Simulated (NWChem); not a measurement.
```tsv
	SMILES	formula	geometry optimised at
A	CB(C)S	C2H7BS	PBE0/def2-SVP
B	[Si@@H](F)(C)N	CH6FNSi	PBE0/def2-SVP
C	C(#C)B(Cl)C#C	C4H2BCl	PBE-D3(BJ)/def2-SVP
D	[NH]=[Ta]([F])([F])[F]	TaNHF3	PBE-D3(BJ)/def2-SVP
```

Question: Rank by dipole moment, lowest first, as NWChem gives it at B3LYP/def2-SVP; def2 core potentials past Kr. Flexible species stand in one conformer each, which need not be the lowest.

Answer: D (0.78 D), A (1.11 D), C (1.58 D), B (1.88 D)
